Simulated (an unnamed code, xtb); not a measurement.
# Two structures of C2H7BZn

We compare X, a singlet given by its coordinates, with Y, `CB[CH2][ZnH]`, a singlet. Both are isolated molecules in the gas phase, relaxed with B3LYP-D3(BJ)/def2-SVP; the shapes shown needn't be the lowest conformers.

X (Å):

```xyz
11

C     0.3191    1.3225    1.5950
C    -0.0110    0.3418    0.4449
B    -0.9392    1.1272   -0.5702
Zn   -1.4224   -0.4304   -2.3062
H     0.8423    2.2188    1.2236
H    -0.5944    1.6636    2.1090
H     0.9679    0.8489    2.3506
H    -0.5021   -0.5488    0.8711
H     0.9334    0.0043   -0.0135
H    -2.1239    1.2541   -0.3361
H    -0.4489    1.8914   -1.3763
```

Close contacts (Å): C1–C2 1.55, C2–B3 1.58, B3–Zn4 2.38, C1–H5 1.10, C1–H6 1.10, C1–H7 1.10, C2–H8 1.10, C2–H9 1.10, B3–H10 1.21, B3–H11 1.21.

Y (Å):

```xyz
11

C    -1.6617    0.3019   -0.6260
C    -0.4006    2.6896   -0.1889
B    -0.9566    1.3615    0.3060
Zn   -1.9980    3.8380    0.0990
H    -2.6459   -0.0093   -0.2324
H    -1.7806    0.6116   -1.6773
H    -1.0484   -0.6199   -0.6177
H    -0.9036    1.1166    1.4978
H     0.3652    3.1868    0.4290
H    -0.1868    2.7879   -1.2669
H    -3.1909    4.8046    0.2877
```

Problem. Which of the two would you expect CCSD(T)/def2-SVP + ΔMP2/def2-TZVPP electronic energies to favour?

Solution. Structure Y; the calculation gives E(Y) − E(X) = −31.8 kJ/mol.

Level by level:

```
                             level               geometry  E(Y) − E(X) (kJ/mol)  departure from the last row (kJ/mol)  job, with rough time for the two
             B3LYP-D3(BJ)/def2-SVP  B3LYP-D3(BJ)/def2-SVP                   −26.3                                  +5.5                optimisation, 38 s
                       HF/def2-SVP  B3LYP-D3(BJ)/def2-SVP                   −47.9                                 −16.1           part of the CCSD(T) run
                      MP2/def2-SVP  B3LYP-D3(BJ)/def2-SVP                   −55.8                                 −24.0           part of the CCSD(T) run
                  CCSD(T)/def2-SVP  B3LYP-D3(BJ)/def2-SVP                   −34.5                                  −2.7                      single point
CCSD(T)/def2-SVP + ΔMP2/def2-TZVPP  B3LYP-D3(BJ)/def2-SVP                   −31.8                                                      single point, 47 s
```

None of the levels shown reverses the order. The largest departure from CCSD(T)/def2-SVP + ΔMP2/def2-TZVPP is that of MP2/def2-SVP, 24.0 kJ/mol. Levels run at GFN2-xTB geometries aren't shown. The last row adds to CCSD(T) the change of the MP2 difference between the two basis sets, here +2.7 kJ/mol.

With harmonic frequencies from B3LYP-D3(BJ)/def2-SVP (ideal gas, rigid rotor, one conformer each, 600 K, 1 atm): the zero-point term adds −12.2 kJ/mol; ΔH is −41.7 and ΔG −42.4 kJ/mol.

The correlated steps freeze 8 core orbitals; the last core shell of Zn is correlated, in a basis made for valence electrons. Mirror images aren't counted in ΔG. Run with the unnamed code; the last row on 2 threads of Arm Neoverse V1 on a shared host.

Timing: 12 timed runs behind this (inputs of 11 atoms), on 2 threads of Arm Neoverse V1. The machines were shared, so the times are rough. The unnamed code was a development build.
